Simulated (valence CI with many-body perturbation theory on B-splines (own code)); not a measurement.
Es⁹¹⁺: E2, E3, M1, M2 decay

Level of theory: configuration interaction combined with many-body perturbation theory (CI+MBPT): six valence electrons over a frozen Dirac-Fock core [He], radial functions for each j: 9 s, 9 p, 8 d, 6 f, 3 g, 1 h, with the one-electron correlation potential Σ1 (screened to all orders), the two-electron term Σ2, the three-electron term Σ3, Breit, model QED; selected single and double excitations, second order for the rest, scaled by the run's own slope (own B-spline code, finite nucleus).

The last digits are not significant, and no measured levels were compared; by estimate large intervals hold to a few tenths of a per cent, small ones and those within an open d or f shell to about a per cent. Among the levels kept, up to 1900 cm⁻¹ of a level comes from second order outside the variational space, and about a tenth of that is noise between levels of different J, which matters for small intervals.

Lines 1 to 50 of 50 in falling wavelength, among levels below 22063 eV, chosen from the decays that carry over 1 % of a level's rate. Wavelengths and rates use the calculated energies. Electric multipoles are in the length gauge with retardation, E1 and E2 with the static RPA response of the core. M1 uses the relativistic operator with retardation. Weak lines are less certain than strong ones. Lines between different terms over intervals too small for the method are left out, as are lines whose strength nearly cancels. The highest levels of a list are the least certain.

Levels are named by their leading jj configuration (3d3/2^4 stands for four electrons in 3d with j = 3/2), which in mixed levels can hold well under half, so a name can repeat and another be missing. Letters in brackets count levels of one name in rising energy.

```
λ vac (Å)                               Upper                           Lower  Type   A (s⁻¹)  Branch %
    128.9          (2s^2 2p1/2^2 2p3/2^2) J=0      (2s^2 2p1/2^2 2p3/2^2) J=2    E2  2.32e+02     100.0
    2.209            (2s^2 2p1/2 2p3/2^3) J=1      (2s^2 2p1/2^2 2p3/2^2) J=0    M1  4.95e+11      27.3
    2.203            (2s^2 2p1/2 2p3/2^3) J=2      (2s^2 2p1/2^2 2p3/2^2) J=0    E2  9.60e+09       1.2
    2.179  (2s^2 2p1/2 2p3/2^2 3p1/2) J=1 [a]  (2s^2 2p1/2^2 2p3/2 3p1/2) J=1    M1  1.28e+12      20.3
    2.179  (2s^2 2p1/2 2p3/2^2 3p1/2) J=1 [a]  (2s^2 2p1/2^2 2p3/2 3p1/2) J=2    M1  2.58e+11       4.1
    2.176  (2s^2 2p1/2 2p3/2^2 3p1/2) J=2 [a]  (2s^2 2p1/2^2 2p3/2 3p1/2) J=2    M1  1.15e+12      12.9
    2.172      (2s^2 2p1/2 2p3/2^2 3p1/2) J=3  (2s^2 2p1/2^2 2p3/2 3p1/2) J=2    M1  2.54e+11       2.3
    2.172            (2s^2 2p1/2 2p3/2^3) J=1      (2s^2 2p1/2^2 2p3/2^2) J=2    M1  1.29e+12      71.2
    2.172            (2s^2 2p1/2 2p3/2^3) J=1      (2s^2 2p1/2^2 2p3/2^2) J=2    E2  2.61e+10       1.4
    2.166            (2s^2 2p1/2 2p3/2^3) J=2      (2s^2 2p1/2^2 2p3/2^2) J=2    M1  7.68e+11      94.4
    2.166            (2s^2 2p1/2 2p3/2^3) J=2      (2s^2 2p1/2^2 2p3/2^2) J=2    E2  3.63e+10       4.5
    2.146                  (2s^2 2p3/2^4) J=0        (2s^2 2p1/2 2p3/2^3) J=2    E2  1.09e+11       2.1
    2.142  (2s^2 2p1/2 2p3/2^2 3p1/2) J=2 [b]  (2s^2 2p1/2^2 2p3/2 3p1/2) J=1    M1  3.85e+11       2.5
    2.142  (2s^2 2p1/2 2p3/2^2 3p1/2) J=2 [b]  (2s^2 2p1/2^2 2p3/2 3p1/2) J=2    M1  2.69e+11       1.7
    2.140                  (2s^2 2p3/2^4) J=0        (2s^2 2p1/2 2p3/2^3) J=1    M1  3.17e+12      60.3
    2.139  (2s^2 2p1/2 2p3/2^2 3p1/2) J=1 [b]  (2s^2 2p1/2^2 2p3/2 3p1/2) J=1    M1  1.33e+11       1.4
    2.138  (2s^2 2p1/2 2p3/2^2 3p1/2) J=1 [b]  (2s^2 2p1/2^2 2p3/2 3p1/2) J=2    M1  6.66e+11       7.0
    2.107      (2s^2 2p1/2 2p3/2^2 3p1/2) J=0  (2s^2 2p1/2^2 2p3/2 3p1/2) J=1    M1  8.12e+11       5.3
   0.8088      (2s^2 2p1/2^2 2p3/2 3p1/2) J=2      (2s^2 2p1/2^2 2p3/2^2) J=0    E2  2.84e+12      20.6
   0.8087      (2s^2 2p1/2^2 2p3/2 3p1/2) J=1      (2s^2 2p1/2^2 2p3/2^2) J=0    M1  4.12e+11       4.6
   0.8055  (2s^2 2p1/2 2p3/2^2 3p1/2) J=1 [a]        (2s^2 2p1/2 2p3/2^3) J=2    E2  1.47e+12      23.2
   0.8055  (2s^2 2p1/2 2p3/2^2 3p1/2) J=1 [a]        (2s^2 2p1/2 2p3/2^3) J=2    M1  2.11e+11       3.3
   0.8051  (2s^2 2p1/2 2p3/2^2 3p1/2) J=2 [a]        (2s^2 2p1/2 2p3/2^3) J=2    M1  7.36e+11       8.2
   0.8047  (2s^2 2p1/2 2p3/2^2 3p1/2) J=1 [a]        (2s^2 2p1/2 2p3/2^3) J=1    E2  1.47e+12      23.3
   0.8047  (2s^2 2p1/2 2p3/2^2 3p1/2) J=1 [a]        (2s^2 2p1/2 2p3/2^3) J=1    M1  1.06e+12      16.8
   0.8045      (2s^2 2p1/2 2p3/2^2 3p1/2) J=3        (2s^2 2p1/2 2p3/2^3) J=2    E2  8.73e+12      79.2
   0.8045      (2s^2 2p1/2 2p3/2^2 3p1/2) J=3        (2s^2 2p1/2 2p3/2^3) J=2    M1  2.13e+11       1.9
   0.8044  (2s^2 2p1/2 2p3/2^2 3p1/2) J=2 [a]        (2s^2 2p1/2 2p3/2^3) J=1    E2  6.53e+12      73.0
   0.8038      (2s^2 2p1/2 2p3/2^2 3p1/2) J=3        (2s^2 2p1/2 2p3/2^3) J=1    E2  1.46e+12      13.2
   0.8037      (2s^2 2p1/2^2 2p3/2 3p1/2) J=2      (2s^2 2p1/2^2 2p3/2^2) J=2    E2  1.02e+13      74.4
   0.8037      (2s^2 2p1/2^2 2p3/2 3p1/2) J=2      (2s^2 2p1/2^2 2p3/2^2) J=2    M1  6.32e+11       4.6
   0.8037      (2s^2 2p1/2^2 2p3/2 3p1/2) J=1      (2s^2 2p1/2^2 2p3/2^2) J=2    E2  7.38e+12      82.7
   0.8037      (2s^2 2p1/2^2 2p3/2 3p1/2) J=1      (2s^2 2p1/2^2 2p3/2^2) J=2    M1  1.05e+12      11.8
   0.8004  (2s^2 2p1/2 2p3/2^2 3p1/2) J=2 [b]        (2s^2 2p1/2 2p3/2^3) J=2    E2  5.07e+12      32.7
   0.8004  (2s^2 2p1/2 2p3/2^2 3p1/2) J=2 [b]        (2s^2 2p1/2 2p3/2^3) J=2    M1  4.19e+11       2.7
   0.7999  (2s^2 2p1/2 2p3/2^2 3p1/2) J=1 [b]        (2s^2 2p1/2 2p3/2^3) J=2    E2  3.77e+12      39.5
   0.7999  (2s^2 2p1/2 2p3/2^2 3p1/2) J=1 [b]        (2s^2 2p1/2 2p3/2^3) J=2    M1  5.42e+11       5.7
   0.7996  (2s^2 2p1/2 2p3/2^2 3p1/2) J=2 [b]        (2s^2 2p1/2 2p3/2^3) J=1    E2  1.48e+12       9.6
   0.7996  (2s^2 2p1/2 2p3/2^2 3p1/2) J=2 [b]        (2s^2 2p1/2 2p3/2^3) J=1    M1  3.05e+11       2.0
   0.7996      (2s 2p1/2^2 2p3/2^2 3p1/2) J=0        (2s 2p1/2^2 2p3/2^3) J=2    E2  7.54e+12       3.3
   0.7991  (2s^2 2p1/2 2p3/2^2 3p1/2) J=1 [b]        (2s^2 2p1/2 2p3/2^3) J=1    E2  3.78e+12      39.6
   0.7991  (2s^2 2p1/2 2p3/2^2 3p1/2) J=1 [b]        (2s^2 2p1/2 2p3/2^3) J=1    M1  1.09e+11       1.1
   0.7955      (2s^2 2p1/2 2p3/2^2 3p1/2) J=0        (2s^2 2p1/2 2p3/2^3) J=2    E2  7.57e+12      49.4
   0.7947      (2s^2 2p1/2 2p3/2^2 3p1/2) J=0        (2s^2 2p1/2 2p3/2^3) J=1    M1  6.32e+11       4.1
   0.7283      (2s^2 2p1/2^2 2p3/2 3p3/2) J=2      (2s^2 2p1/2^2 2p3/2^2) J=0    E2  3.19e+12       8.3
   0.7261      (2s^2 2p1/2^2 2p3/2 3p3/2) J=3      (2s^2 2p1/2^2 2p3/2^2) J=2    E2  6.34e+12      16.1
   0.7261      (2s^2 2p1/2^2 2p3/2 3p3/2) J=1      (2s^2 2p1/2^2 2p3/2^2) J=2    E2  6.35e+12      16.3
   0.7225      (2s^2 2p1/2^2 2p3/2 3p3/2) J=0      (2s^2 2p1/2^2 2p3/2^2) J=2    E2  1.61e+13      29.9
   0.7041      (2s^2 2p1/2^2 2p3/2 3d5/2) J=4      (2s^2 2p1/2^2 2p3/2^2) J=2    M2  7.84e+11      49.6
   0.7041      (2s^2 2p1/2^2 2p3/2 3d5/2) J=4      (2s^2 2p1/2^2 2p3/2^2) J=2    E3  6.01e+10       3.8
```

The run behind this needed 4.7 min (wall time) on one thread of Intel Xeon at 2.3 GHz. The host was shared with other jobs.
